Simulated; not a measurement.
Born–Oppenheimer molecular dynamics of Cl₃H₄NSi (9 atoms, charge 0, multiplicity 1). It starts from a rough guess of a transition structure, not a stationary point.

Theory: UHF/def2-SVP.

```yaml
ensemble: NVE (velocity Verlet)
time_step: 0.5 fs
steps_asked: 150
starting_velocities_drawn_for: 1000 K
seed: 672187
```

Frames 1 fs apart, positions in Å, forces in eV/Å.

Velocities at 25 fs (Å/ps):

```
Si -2.76 15.01 -4.28
H -76.20 -40.75 -5.98
Cl 0.95 -3.31 7.63
Cl 1.83 -5.22 -4.14
Cl 2.02 5.42 -0.98
H -138.71 -82.68 -6.99
N 9.16 -6.39 0.92
H 9.59 -52.05 7.57
H -13.74 -44.69 23.71
```

```xyz
9
Properties=species:S:1:pos:R:3:forces:R:3 time_fs=25 energy_less_start_eV=-1.881 T=3079
Si -0.320 0.548 -0.063 -4.61 5.52 -2.82
H -2.937 -1.753 0.033 -0.46 0.72 0.06
Cl -1.216 0.751 -2.035 0.56 -1.15 1.59
Cl -1.880 1.079 1.277 1.11 -1.31 -0.58
Cl 0.747 2.287 -0.117 0.42 1.74 0.20
H -2.553 -2.367 -0.010 0.45 -0.75 -0.06
N 0.879 -0.454 0.175 0.87 -3.94 -0.69
H 1.073 -0.357 1.142 1.86 -0.78 0.48
H 1.533 -0.588 -0.611 -0.19 -0.05 1.83
9
Properties=species:S:1:pos:R:3:forces:R:3 time_fs=26 energy_less_start_eV=-2.181 T=3409
Si -0.324 0.564 -0.068 -3.39 4.46 -2.45
H -3.015 -1.790 0.027 -0.13 0.24 0.02
Cl -1.215 0.748 -2.027 0.50 -1.11 1.46
Cl -1.878 1.073 1.273 1.02 -1.25 -0.51
Cl 0.749 2.292 -0.118 0.45 1.78 0.19
H -2.690 -2.453 -0.018 0.12 -0.26 -0.02
N 0.888 -0.462 0.176 -0.77 -2.81 0.62
H 1.091 -0.412 1.151 1.53 -0.78 0.04
H 1.519 -0.633 -0.579 0.67 -0.27 0.64
9
Properties=species:S:1:pos:R:3:forces:R:3 time_fs=27 energy_less_start_eV=-2.415 T=3668
Si -0.329 0.582 -0.073 -2.18 3.35 -2.03
H -3.094 -1.826 0.021 0.24 -0.66 -0.04
Cl -1.214 0.744 -2.018 0.43 -1.06 1.29
Cl -1.876 1.068 1.269 0.92 -1.18 -0.44
Cl 0.751 2.299 -0.119 0.48 1.81 0.19
H -2.826 -2.541 -0.025 -0.25 0.65 0.04
N 0.897 -0.471 0.177 -2.25 -1.65 2.33
H 1.124 -0.476 1.161 1.02 -0.66 -0.61
H 1.512 -0.680 -0.542 1.57 -0.61 -0.74
9
Properties=species:S:1:pos:R:3:forces:R:3 time_fs=28 energy_less_start_eV=-2.591 T=3863
Si -0.334 0.600 -0.080 -1.05 2.28 -1.59
H -3.172 -1.868 0.015 0.35 -1.30 -0.08
Cl -1.212 0.740 -2.010 0.36 -1.01 1.10
Cl -1.873 1.062 1.264 0.81 -1.10 -0.36
Cl 0.754 2.305 -0.120 0.51 1.85 0.18
H -2.964 -2.624 -0.032 -0.36 1.29 0.08
N 0.904 -0.482 0.180 -2.81 -0.83 3.18
H 1.167 -0.545 1.165 0.43 -0.40 -1.11
H 1.520 -0.734 -0.512 1.75 -0.78 -1.41
9
Properties=species:S:1:pos:R:3:forces:R:3 time_fs=29 energy_less_start_eV=-2.762 T=4051
Si -0.340 0.620 -0.086 -0.04 1.28 -1.15
H -3.246 -1.921 0.009 0.24 -1.35 -0.08
Cl -1.211 0.736 -2.001 0.27 -0.96 0.88
Cl -1.871 1.055 1.260 0.69 -1.02 -0.27
Cl 0.756 2.312 -0.121 0.55 1.87 0.17
H -3.105 -2.694 -0.038 -0.25 1.35 0.08
N 0.910 -0.493 0.185 -2.15 -0.68 2.55
H 1.213 -0.618 1.159 -0.14 -0.07 -1.23
H 1.543 -0.794 -0.494 0.82 -0.43 -0.95
9
Properties=species:S:1:pos:R:3:forces:R:3 time_fs=30 energy_less_start_eV=-2.854 T=4152
Si -0.346 0.639 -0.094 0.82 0.36 -0.70
H -3.317 -1.988 0.001 0.07 -0.77 -0.04
Cl -1.210 0.731 -1.992 0.17 -0.91 0.63
Cl -1.868 1.048 1.255 0.57 -0.93 -0.18
Cl 0.759 2.320 -0.121 0.59 1.89 0.16
H -3.248 -2.751 -0.044 -0.07 0.78 0.04
N 0.914 -0.505 0.192 -0.97 -0.99 1.13
H 1.258 -0.692 1.141 -0.60 0.27 -0.97
H 1.574 -0.859 -0.485 -0.58 0.29 -0.07
9
Properties=species:S:1:pos:R:3:forces:R:3 time_fs=31 energy_less_start_eV=-2.801 T=4094
Si -0.351 0.659 -0.101 1.56 -0.47 -0.25
H -3.389 -2.061 -0.006 0.00 0.20 0.02
Cl -1.208 0.726 -1.983 0.07 -0.86 0.36
Cl -1.865 1.042 1.250 0.45 -0.84 -0.09
Cl 0.762 2.328 -0.122 0.62 1.90 0.14
H -3.393 -2.802 -0.050 0.00 -0.19 -0.01
N 0.917 -0.518 0.199 -0.12 -1.26 -0.22
H 1.298 -0.763 1.113 -0.91 0.52 -0.42
H 1.600 -0.921 -0.477 -1.67 0.99 0.48
9
Properties=species:S:1:pos:R:3:forces:R:3 time_fs=32 energy_less_start_eV=-2.664 T=3945
Si -0.356 0.679 -0.109 2.19 -1.21 0.20
H -3.460 -2.133 -0.014 0.09 0.86 0.05
Cl -1.206 0.721 -1.973 -0.04 -0.81 0.06
Cl -1.862 1.034 1.246 0.33 -0.75 0.00
Cl 0.765 2.337 -0.123 0.66 1.89 0.13
H -3.537 -2.854 -0.055 -0.09 -0.85 -0.05
N 0.920 -0.531 0.206 0.11 -1.23 -1.17
H 1.329 -0.829 1.082 -1.08 0.68 0.27
H 1.610 -0.973 -0.465 -2.17 1.42 0.51
9
Properties=species:S:1:pos:R:3:forces:R:3 time_fs=33 energy_less_start_eV=-2.545 T=3814
Si -0.360 0.699 -0.116 2.70 -1.86 0.64
H -3.530 -2.197 -0.021 0.11 0.54 0.03
Cl -1.205 0.716 -1.964 -0.16 -0.77 -0.25
Cl -1.858 1.027 1.241 0.22 -0.66 0.09
Cl 0.768 2.346 -0.123 0.69 1.87 0.12
H -3.682 -2.914 -0.061 -0.11 -0.53 -0.03
N 0.923 -0.545 0.213 -0.22 -0.84 -1.61
H 1.350 -0.889 1.054 -1.14 0.76 0.92
H 1.599 -1.012 -0.448 -2.11 1.50 0.08
9
Properties=species:S:1:pos:R:3:forces:R:3 time_fs=34 energy_less_start_eV=-2.452 T=3710
Si -0.364 0.717 -0.123 3.12 -2.42 1.08
H -3.599 -2.257 -0.028 -0.12 -0.38 -0.02
Cl -1.204 0.710 -1.954 -0.28 -0.73 -0.58
Cl -1.855 1.020 1.236 0.13 -0.58 0.18
Cl 0.771 2.356 -0.124 0.71 1.83 0.11
H -3.828 -2.978 -0.067 0.13 0.40 0.02
N 0.926 -0.560 0.218 -0.99 -0.12 -1.42
H 1.360 -0.942 1.034 -1.17 0.81 1.35
H 1.569 -1.037 -0.430 -1.52 1.19 -0.72
9
Properties=species:S:1:pos:R:3:forces:R:3 time_fs=35 energy_less_start_eV=-2.352 T=3600
Si -0.366 0.735 -0.130 3.43 -2.87 1.50
H -3.670 -2.320 -0.035 -0.47 -1.10 -0.05
Cl -1.202 0.705 -1.945 -0.40 -0.69 -0.92
Cl -1.852 1.012 1.232 0.04 -0.50 0.26
Cl 0.774 2.366 -0.125 0.73 1.79 0.11
H -3.973 -3.039 -0.073 0.47 1.11 0.06
N 0.929 -0.575 0.223 -2.02 0.86 -0.60
H 1.359 -0.987 1.027 -1.21 0.88 1.42
H 1.524 -1.050 -0.420 -0.57 0.52 -1.76
9
Properties=species:S:1:pos:R:3:forces:R:3 time_fs=36 energy_less_start_eV=-2.280 T=3522
Si -0.367 0.752 -0.137 3.66 -3.24 1.90
H -3.744 -2.393 -0.042 -0.67 -1.26 -0.06
Cl -1.201 0.699 -1.936 -0.51 -0.66 -1.25
Cl -1.848 1.004 1.227 -0.04 -0.42 0.34
Cl 0.778 2.377 -0.125 0.74 1.75 0.10
H -4.113 -3.089 -0.078 0.67 1.27 0.06
N 0.930 -0.589 0.227 -2.87 1.76 0.36
H 1.346 -1.023 1.033 -1.24 0.98 1.12
H 1.474 -1.059 -0.426 0.27 -0.18 -2.57
```

Of the whole run (75 fs, mean temperature of the second half 3538 K): The conserved energy stayed within 0.35 meV per atom of its start (net change 0.098 meV per atom), so the integration is sound. The kinetic energy rose, since the run started high on the potential surface and went downhill. It ends in pieces (Cl3H2NSi + H2), so much of that is their flight and rotation, not heat. A run of 0.075 ps of so small a system gives no equilibrium averages. The orbitals were unrestricted but ended closed-shell.

The run took 9.4 min on 2 threads of Arm Neoverse N1, with other jobs on the host, peak memory 0.33 GiB.
